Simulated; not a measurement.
Pb XLIV, 39 electrons, occupied as [Kr] 4d2 4f1 (not the ground configuration).

Calculated with a radial shooting solver on a logarithmic mesh with Libxc functionals: non-relativistic Kohn-Sham, LDA (Slater exchange, Perdew-Wang correlation), spin-unpolarised, spherical densities, point nucleus; relativity is left out, which matters for an element this heavy.

Energy parts (hartree):
part                       energy
total                 -18300.5790
kinetic                18296.8762
electron-nucleus      -40361.4282
Hartree                 4035.0108
exchange-correlation    -271.0377

Orbitals (lengths in bohr, moments of r in powers of bohr):
| orbital | occ. | eigenvalue (hartree) | <r^2> | <r^4> |
|---|---|---|---|---|
| 1s | 2 | -2975.611 | 0.0004556 | 5.229e-07 |
| 2s | 2 | -563.2843 | 0.007051 | 0.00008315 |
| 2p | 6 | -545.4348 | 0.005193 | 0.00005189 |
| 3s | 2 | -188.0743 | 0.04221 | 0.002619 |
| 3p | 6 | -179.7744 | 0.03864 | 0.002285 |
| 3d | 10 | -164.4771 | 0.02944 | 0.001476 |
| 4s | 2 | -87.81985 | 0.1636 | 0.03685 |
| 4p | 6 | -84.11509 | 0.1612 | 0.03635 |
| 4d | 2 | -77.51214 | 0.1522 | 0.03364 |
| 4f | 1 | -69.35962 | 0.1259 | 0.02449 |

The highest occupied level is 4f at -1887.4 eV. Summed over all electrons, <r^2> = 2.381 bohr^2, which gives a Langevin (diamagnetic) susceptibility term of -1.89 x 10^-6 cm^3/mol. The density falls to 0.001 e/bohr^3 at r = 0.99 bohr.

The run behind this took 0.08 s of wall time on one thread (processor not recorded).
